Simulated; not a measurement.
Consider the cleavage of the Zn–B bond: `[BH2][Zn][NH2]` + NH₃ → `[NH2][Zn][NH2]` + BH₃.

Calculated with an electronic-structure code (gas phase, PBE0-D4/def2-TZVP geometries, no zero-point term in ΔE). CBS: MP2 limit from def2 TZ/QZ plus the TZ coupled-cluster correction, frozen cores. This one scheme is used for every species. Scalar relativity is left out up to krypton. Each species was taken in one conformer, which may not be the lowest.

| species | CCSD(T)/CBS(def2) energy (Eh) |
| --- | --- |
| `[BH2][Zn][NH2]` | -1860.24610 |
| NH₃ | -56.50880 |
| `[NH2][Zn][NH2]` | -1890.21263 |
| BH₃ | -26.55200 |

Question: Work out ΔE.

Answer: ΔE = (-1890.21263) + (-26.55200) − (-1860.24610) − (-56.50880) = -0.00973 Eh = -0.26 eV.

Largest T1 diagnostic among the species: 0.016.

From PBE to PBE0 (25 % exact exchange), in def2-TZVPP and without D4, ΔE moves by −0.06 eV. Leaving LDA and LC-ωPBE aside and taking each functional with its dispersion term where it has one, the values, not all of them listed here, spread over 0.18 eV, from B2PLYP to PBE-D4. At CCSD(T), def2-SVP lies +0.12 eV from the extrapolated value and def2-TZVPP −0.00 eV.

Wall times of runs on species here (4 to 7 atoms): CCSD(T)/def2-SVP single point (2 runs), 0.3 to 0.51 s each on 2 threads; PBE0-D4/def2-TZVP vibrational analysis (4 runs), 3.5 to 79 s each on 2 to 4 threads. They ran on AMD EPYC 7R13 or Arm Neoverse V1 (where recorded). Some hosts were shared, so the times are rough. The program was a development build.
